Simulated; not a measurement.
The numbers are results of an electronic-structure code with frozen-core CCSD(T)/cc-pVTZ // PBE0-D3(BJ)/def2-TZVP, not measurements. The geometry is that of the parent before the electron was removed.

Input:
```yaml
crystal:
  periodic: [false, false, false]
  atoms:
    - { symbol: O, position_ang: [2.888099, -0.119733, 0.248525] }
    - { symbol: C, position_ang: [1.740152, -0.020388, 0.082601] }
    - { symbol: C, position_ang: [0.482763, 0.11498, -0.100842] }
    - { symbol: Si, position_ang: [-1.1591, 0.034274, -0.323795] }
    - { symbol: H, position_ang: [-1.939147, -1.223866, -0.349979] }
    - { symbol: H, position_ang: [-2.012513, 1.225925, -0.520408] }
basis:
  gaussian: { orbitals: cc-pVTZ }
correlation:
  method: ccsd_t
total_charge: 1
magnetization:
  spin_polarized: true
  initial_magnetization: 1
```

Output:

```
WARN dft: RAYON_NUM_THREADS=2 ignored (pool sized by the plan → 2); use --threads N
Functional definition: HF
899 factors; integrals over basis functions are off by at most 1.4e-3 eV
mean field evaluation 1: about -11973.4324 eV, gradient 3.9e1 eV
mean field evaluation 2: about -11973.4406 eV, gradient 3.9e1 eV
mean field evaluation 4: about -11983.0891 eV, gradient 6.5e0 eV
mean field evaluation 8: about -11983.8015 eV, gradient 6.4e-1 eV
mean field evaluation 16: about -11983.8318 eV, gradient 8.5e-4 eV
mean field evaluation 32: about -11983.7742 eV, gradient 2.0e0 eV
mean field evaluation 64: about -11983.7714 eV, gradient 1.1e0 eV
mean field evaluation 96: about -11983.1612 eV, gradient 1.9e0 eV
mean field evaluation 128: about -11982.1778 eV, gradient 4.4e0 eV
mean field evaluation 160: about -11978.8512 eV, gradient 6.4e0 eV
mean field evaluation 192: about -11974.8109 eV, gradient 2.4e0 eV
mean field evaluation 224: about -11977.0581 eV, gradient 2.8e-1 eV
mean field evaluation 256: about -11978.9014 eV, gradient 6.4e0 eV
mean field evaluation 288: about -11976.2686 eV, gradient 4.5e0 eV
mean field evaluation 320: about -11975.6024 eV, gradient 3.2e-3 eV
mean field -11983.83184584 eV, -440.3976974017 hartree, gradient 2.9e-6 eV, S^2 0.850534; 6 other end points of the search recorded, 0 dependent functions left out
determinant -11983.83184584 eV, -440.3976974017 hartree, with singles and doubles -12000.52181843 eV, -441.0110425815 hartree
determinant -11983.26373580 eV, -440.3768197427 hartree, with singles and doubles -11999.87320728 eV, -440.9872065614 hartree
8 core orbitals not correlated
reference -11983.83184584 eV, -440.3976974017 hartree; 10, 9 occupied and 134, 135 virtual orbitals, 899 factors
second order -15.75874906 eV of doubles, -0.00000000 eV of singles
cycle   1  -16.50382463 eV  change    -1.4e0 eV  update   2.7e-2
cycle   2  -16.55418671 eV  change   -5.0e-2 eV  update   6.6e-3
cycle   3  -16.55075493 eV  change    3.4e-3 eV  update   3.4e-3
cycle   4  -16.55529885 eV  change   -4.5e-3 eV  update   1.7e-3
cycle   5  -16.55696785 eV  change   -1.7e-3 eV  update   9.6e-4
cycle   6  -16.55771936 eV  change   -7.5e-4 eV  update   4.4e-4
cycle   7  -16.55802705 eV  change   -3.1e-4 eV  update   1.9e-4
cycle   8  -16.55805053 eV  change   -2.3e-5 eV  update   8.4e-5
cycle   9  -16.55801929 eV  change    3.1e-5 eV  update   3.8e-5
cycle  10  -16.55798452 eV  change    3.5e-5 eV  update   1.8e-5
cycle  11  -16.55798375 eV  change    7.7e-7 eV  update   8.7e-6
perturbative correction -0.83059533 eV, -0.0305238154 hartree
Total energy: -12001.22042492 eV, -441.0367158965 hartree
```

Cost: around 80 core-seconds (rough).
